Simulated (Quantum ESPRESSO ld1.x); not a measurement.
Results of a calculation; reference values are marked as such.
Species: the radon ion Rn15+. Configuration: [Xe] 4f14 5d3.

Level of theory: scalar-relativistic Kohn-Sham, revPBE, spin-unpolarised, spherical densities, point nucleus (ld1.x of Quantum ESPRESSO 7.5).

Energy parts (hartree):
part                      energy
total                 -23484.801
kinetic                26965.327
electron-nucleus      -58183.392
Hartree                 8142.331
exchange-correlation    -409.067

Orbitals (lengths in bohr, moments of r in powers of bohr):
| orbital | occ. | eigenvalue (hartree) | <r^2> |
|---|---|---|---|
| 1s | 2 | -3636.47 | 0.0003147 |
| 2s | 2 | -671.128 | 0.004746 |
| 2p | 6 | -570.460 | 0.004118 |
| 3s | 2 | -172.688 | 0.03043 |
| 3p | 6 | -144.232 | 0.03193 |
| 3d | 10 | -117.074 | 0.02648 |
| 4s | 2 | -49.2077 | 0.1429 |
| 4p | 6 | -39.8753 | 0.1645 |
| 4d | 10 | -29.6531 | 0.1813 |
| 4f | 14 | -18.5086 | 0.1901 |
| 5s | 2 | -17.4503 | 0.6137 |
| 5p | 6 | -14.5239 | 0.7491 |
| 5d | 3 | -11.1353 | 0.9685 |
| 6s | 0 | -8.65720 | 2.086 |
| 6p | 0 | -7.54407 | 2.529 |

The highest occupied level is 5d at -303.01 eV. Summed over all electrons, <r^2> = 14.93 bohr^2, which gives a Langevin (diamagnetic) susceptibility term of -11.8 x 10^-6 cm^3/mol.

Time and hardware: the calculation behind this took 0.77 s of wall time on one thread (processor not recorded).
